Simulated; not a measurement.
`Sc1ccc(C#Cc2ccc(C#Cc3ccccc3)cc2)cc1` with charge +1. Charge 1, multiplicity 2. Geometry r2SCAN-D4/def2-SVP, that of the neutral singlet; atoms count from 1.

```
atom    x (Å)    y (Å)    z (Å)
  S1   1.5043  -4.4088   8.6048
  C2   1.2795  -3.5677   7.0687
  C3   2.1899  -2.6210   6.5683
  C4   1.9549  -1.9937   5.3486
  C5   0.8036  -2.2904   4.5878
  C6   0.5675  -1.6520   3.3379
  C7   0.3699  -1.1119   2.2564
  C8   0.1411  -0.4867   0.9985
  C9  -0.6099   0.7066   0.9073
 C10  -0.8319   1.3146  -0.3221
 C11  -0.3120   0.7535  -1.5101
 C12  -0.5392   1.3753  -2.7700
 C13  -0.7333   1.9099  -3.8543
 C14  -0.9596   2.5309  -5.1172
 C15  -0.0530   3.4904  -5.6185
 C16  -0.2787   4.0939  -6.8548
 C17  -1.4055   3.7557  -7.6117
 C18  -2.3097   2.8063  -7.1240
 C19  -2.0938   2.1964  -5.8890
 C20   0.4390  -0.4399  -1.4192
 C21   0.6611  -1.0474  -0.1899
 C22  -0.1055  -3.2417   5.1013
 C23   0.1278  -3.8700   6.3193
 H24   2.6785  -3.8263   8.9308
 H25   3.0913  -2.3713   7.1358
 H26   2.6701  -1.2596   4.9691
 H27  -1.0165   1.1493   1.8200
 H28  -1.4143   2.2375  -0.3813
 H29   0.8262   3.7516  -5.0240
 H30   0.4319   4.8355  -7.2312
 H31  -1.5787   4.2314  -8.5812
 H32  -3.1924   2.5377  -7.7117
 H33  -2.7978   1.4541  -5.5043
 H34   0.8454  -0.8825  -2.3321
 H35   1.2432  -1.9704  -0.1306
 H36  -1.0031  -3.4848   4.5272
 H37  -0.5902  -4.6048   6.6952
```

Single mean-field runs in def2-TZVP are fitted with def2-universal-jkfit.

Estimate the Mulliken populations of the heavy atoms from the PBE0/def2-TZVP orbitals of the program.


| atom | charge (e) | spin (α − β) |
| --- | --- | --- |
| S1 | 0.00 | 0.20 |
| C2 | 0.20 | 0.07 |
| C3 | -0.20 | 0.03 |
| C4 | -0.17 | -0.01 |
| C5 | 0.03 | 0.13 |
| C6 | 0.17 | 0.05 |
| C7 | 0.15 | 0.13 |
| C8 | 0.02 | 0.06 |
| C9 | -0.17 | 0.01 |
| C10 | -0.17 | 0.01 |
| C11 | 0.01 | 0.07 |
| C12 | 0.10 | 0.03 |
| C13 | 0.20 | 0.10 |
| C14 | 0.03 | 0.02 |
| C15 | -0.18 | 0.02 |
| C16 | -0.14 | -0.01 |
| C17 | -0.07 | 0.04 |
| C18 | -0.14 | -0.01 |
| C19 | -0.18 | 0.02 |
| C20 | -0.17 | 0.01 |
| C21 | -0.17 | 0.01 |
| C22 | -0.16 | -0.01 |
| C23 | -0.18 | 0.04 |
Mulliken values depend strongly on the basis.

Where does the spin sit?

Summed by element: S 0.20, C 0.81, H -0.01, of 1 unpaired in all. Largest on single atoms: S1 0.20, C5 0.13, C7 0.13.

And the Mayer bond orders between heavy atoms (over 0.3)?

S1–C2 1.19 (1.77 Å); C2–C3 1.28 (1.41 Å); C2–C23 1.28 (1.41 Å); C3–C4 1.53 (1.39 Å); C4–C5 1.29 (1.41 Å); C5–C6 1.15 (1.42 Å); C5–C22 1.29 (1.41 Å); C6–C7 2.47 (1.22 Å); C7–C8 1.17 (1.42 Å); C8–C9 1.29 (1.41 Å); C8–C21 1.29 (1.41 Å); C9–C10 1.48 (1.39 Å); C10–C11 1.30 (1.41 Å); C11–C12 1.16 (1.42 Å); C11–C20 1.30 (1.41 Å); C12–C13 2.50 (1.22 Å); C13–C14 1.11 (1.43 Å); C14–C15 1.32 (1.41 Å); C14–C19 1.32 (1.41 Å); C15–C16 1.47 (1.39 Å); C16–C17 1.40 (1.40 Å); C17–C18 1.40 (1.40 Å); C18–C19 1.47 (1.39 Å); C20–C21 1.48 (1.39 Å); C22–C23 1.53 (1.39 Å).
